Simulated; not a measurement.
Reactions of CH₆S₂Si (`[SiH3]SCS`).

Program: an electronic-structure code. Geometries: PBE0-D4/def2-TZVP. ΔE: electronic, gas phase. CCSD(T)/CBS is the MP2 limit (def2-TZVPP, def2-QZVPP) plus CCSD(T) − MP2 in def2-TZVPP, frozen cores. This one scheme is used for every species, atoms too. Functionals use def2-TZVPP. No spin–orbit coupling; open shells (•) take unrestricted orbitals. Spin–orbit coupling would lower the free atoms: a little for C, S, Si. One conformer a species, not always the lowest.

```tsv
reaction	B97M-V (kcal/mol)	CCSD(T)/CBS(def2) (kcal/mol)
`[SiH3]SCS` + silanol → `[SiH3]OCS[SiH3]` + H₂S	7.3	8.8
`[SiH3]SCS` + H₂ → `CS[SiH3]` + H₂S	-18.5	-16.6
`[SiH3]SCS` → C• + 6 H• + 2 S• + Si•	761.5	756.3
`[SiH3]SCS` + `[SiH3]CS` → `[SiH3]CSCS` + `[SiH3]S`	-1.1	-1.2
`[SiH3]SCS` → `SC[SiH2]S`	-13.3	-13.0
`[SiH3]SCS` → `CS[SiH2]S`	-29.5	-28.1
`[SiH3]SCS` + `[NH2][AlH2]` → `[AlH2][NH]CS` + `[SiH3]S`	4.3	5.2
`[SiH3]SCS` → `[CH2]` (triplet) + `[SiH3]SS`	98.0	99.0
```

Largest T1 diagnostic: 0.012, for `[AlH2][NH]CS`.

Wall-clock times of runs on species here: PBE0-D4/def2-TZVP vibrational analysis (15 runs), 0.15 s to 3.5 min each. They ran on 2 to 4 threads of various AMD EPYC and Arm Neoverse processors (where recorded). Some shared hosts; development build.
